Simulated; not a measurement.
Values are calculated unless marked as measured or tabulated.
All-electron atom: Np II in [Rn] 5f4 6d1 7d1 (not the ground configuration). Level of theory: scalar-relativistic Kohn-Sham, MS2 meta-GGA, spin-polarised, spherical densities, finite nucleus; open shells are filled with parallel spins first (spin-orbit coupling, left out, can overturn this in heavy ions); meta-GGA in the generalised Kohn-Sham scheme; Fermi nuclear charge, rms radius 5.7436 fm (a radial shooting solver on a logarithmic mesh with Libxc functionals).

Unscreened Slater integrals over Kohn-Sham orbitals (hartree). They are taken over the spin-up orbitals.

F0(7d,7d): 0.11883
F2(7d,7d): 0.066886
F4(7d,7d): 0.046271
F0(7d,6d): 0.14891
F2(7d,6d): 0.034115
F4(7d,6d): 0.015102
G0(7d,6d): 0.0080756
G2(7d,6d): 0.010438
G4(7d,6d): 0.0085216
F0(7d,5f): 0.15615
F2(7d,5f): 0.018325
F4(7d,5f): 0.0078060
G1(7d,5f): 0.0067590
G3(7d,5f): 0.0057780
G5(7d,5f): 0.0045463
F0(7d,6p): 0.15427
F2(7d,6p): 0.024067
G1(7d,6p): 0.015419
G3(7d,6p): 0.010384
F0(6d,6d): 0.33514
F2(6d,6d): 0.17808
F4(6d,6d): 0.11863
F0(6d,5f): 0.40916
F2(6d,5f): 0.14252
F4(6d,5f): 0.078065
G1(6d,5f): 0.091509
G3(6d,5f): 0.066955
G5(6d,5f): 0.050000
F0(6d,6p): 0.39236
F2(6d,6p): 0.18455
G1(6d,6p): 0.19785
G3(6d,6p): 0.12435
F0(5f,5f): 0.66539
F2(5f,5f): 0.32645
F4(5f,5f): 0.21114
F6(5f,5f): 0.15421
F0(5f,6p): 0.56065
F2(5f,6p): 0.25802
G2(5f,6p): 0.18416
G4(5f,6p): 0.13373
F0(6p,6p): 0.50963
F2(6p,6p): 0.27919

Derived for the open shells (J is the average intra-shell exchange parameter used in DFT+U). 5f: F4/F2 = 0.647, F6/F2 = 0.472, J = (286 F2 + 195 F4 + 250 F6)/6435 = 0.02690 hartree. 6d: Racah B = F2/49 - 5 F4/441 = 0.002289 hartree, C = 35 F4/441 = 0.009415 hartree, C/B = 4.11, F4/F2 = 0.666, J = (F2 + F4)/14 = 0.02119 hartree. 7d: Racah B = F2/49 - 5 F4/441 = 0.0008404 hartree, C = 35 F4/441 = 0.003672 hartree, C/B = 4.37, F4/F2 = 0.692, J = (F2 + F4)/14 = 0.008083 hartree.

Timing: the calculation behind this needed 0.38 s of wall time on one thread (processor not recorded).
